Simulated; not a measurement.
The numbers below are computed, except where a source is named.
Kinetic energies: the exact non-interacting value of the Kohn-Sham orbitals and orbital-free approximations, in hartree. Species: Cm+ [Rn] 5f7 7s2; Mn+ [Ar] 3d5 4s1; Mt4+ [Rn] 5f14 6d5; H 1s1. Level of theory: non-relativistic Kohn-Sham, LDA (Slater exchange, Perdew-Wang correlation), spin-polarised, spherical densities, point nucleus (a radial shooting solver on a logarithmic mesh with Libxc functionals). Every spin shell is full or empty, so the densities are truly spherical. Functionals are evaluated on that one density, not self-consistently.

| functional | Cm+ | Mn+ | Mt4+ | H |
|---|---|---|---|---|
| exact | 28378.9 | 1146.96 | 38365.2 | 0.466675 |
| Thomas-Fermi | 27148 | 1071.0 | 36767 | 0.42463 |
| LC94 | 28390 | 1146.7 | 38381 | 0.47440 |
| APBEK | 28395 | 1147.9 | 38386 | 0.47381 |
| revAPBEK | 28430 | 1151.0 | 38430 | 0.47796 |
| Perdew 92 | 28199 | 1138.2 | 38128 | 0.47658 |
| Thakkar | 28147 | 1142.4 | 38037 | 0.47548 |
| Pearson | 28159 | 1131.6 | 38079 | 0.45320 |
| Ernzerhof | 28250 | 1143.3 | 38194 | 0.49376 |

Time and hardware: 4 timed runs behind this took 0.1 to 0.49 s of wall time each, on one thread (processor not recorded).
